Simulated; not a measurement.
Saddle point of C2H8FSi, doublet (CH₆Si ([CH3][SiH3]) + CH₂F ([CH2][F]) → CH₅Si ([CH2][SiH3]) + CH₃F ([CH3][F]); bonds formed: H1–C4; bonds broken: H1–C2), PBE0-D4/def2-TZVP structure:

| atom | x (Å) | y (Å) | z (Å) |
| --- | --- | --- | --- |
| H1 | 0.0003 | -0.8357 | 0.1378 |
| C2 | 0.3654 | 0.1275 | 1.0066 |
| Si3 | 0.1439 | 1.7438 | 0.1200 |
| C4 | -0.3779 | -1.7493 | -0.7771 |
| F5 | -0.7296 | -1.0415 | -1.8783 |
| H6 | 1.3914 | -0.1502 | 1.2488 |
| H7 | -0.3004 | -0.0518 | 1.8509 |
| H8 | 0.5220 | 2.8968 | 0.9875 |
| H9 | 1.0001 | 1.7845 | -1.0947 |
| H10 | -1.2771 | 1.9187 | -0.2806 |
| H11 | 0.4969 | -2.3708 | -0.9691 |
| H12 | -1.2349 | -2.2720 | -0.3519 |

Energies are electronic, without zero-point energy. Barriers and step energies count from the start structure reached by relaxing down the imaginary mode; all methods use the PBE0-D4 structures, on which another method's saddle can fall below an end. Program: an electronic-structure code. Basis: def2-TZVPP, with def2-QZVPP for the basis limit. Cores are frozen in the correlated methods; orbitals are unrestricted. B3LYP uses VWN-RPA correlation. Extrapolation: Hartree–Fock as exp(−7.88 √X), correlation as X^−2.97.

| method | barrier (kcal/mol) | step energy (kcal/mol) |
| --- | --- | --- |
| SPW92 | 4.83 | 2.75 |
| PBE-D4 | 10.31 | 1.39 |
| BLYP-D4 | 11.63 | 0.37 |
| r2SCAN-D4 | 13.39 | 0.55 |
| B97M-V | 14.91 | -0.36 |
| PBE0-D4 | ? | 0.82 |
| B3LYP-D4 | 14.41 | -0.01 |
| r2SCAN0-D4 | 16.14 | 0.43 |
| BHLYP-D4 | 18.60 | -0.84 |
| CAM-B3LYP-D4 | ? | 0.34 |
| wB97X-V | 16.64 | 0.51 |
| wB97M-V | 17.52 | 0.45 |
| B2PLYP | 16.98 | 0.26 |
| PBE-QIDH | 17.48 | 0.62 |
| RPA on PBE | ? | -0.30 |
| HF | 29.24 | -2.24 |
| MP2 | 19.34 | 0.52 |
| CCSD | 19.61 | -0.69 |
| CCSD(T) | 17.91 | -0.20 |

(1) Fill in the withheld barriers. (Judge from chemistry; the value comes from the calculation.)

T1 diagnostic: at most 0.015. ⟨S²⟩ of the unrestricted Hartree–Fock references: 0.76 to 0.79 (a pure state has 0.75). The end structure is not quite a true minimum (one mode of 29i cm⁻¹).

Answers

(1) Computed: CAM-B3LYP-D4 16.44; RPA on PBE 17.84; PBE0-D4 14.03 kcal/mol. Each is the energy of the saddle less that of the start structure, by the same method.

For comparison, the barrier by CCSD(T) at an estimated basis limit (MP2 extrapolated from triple and quadruple zeta, plus CCSD(T) − MP2 in triple zeta) is 17.56 kcal/mol.

Radical steps of this kind take place in plasma deposition and etching.

Labels in which every atom is bracketed show which atoms are joined, not bond orders.

For scale, one of the runs: CCSD(T)/def2-TZVPP, 247 basis functions, launched by `dft run in.yaml --threads 8 --pin off --events-out ev --progress --plain --max-ram 19148MiB`. The run took 4.7 min on 8 CPU threads of an Arm Neoverse V1 (shared host), with 14 GiB of host memory at its peak.
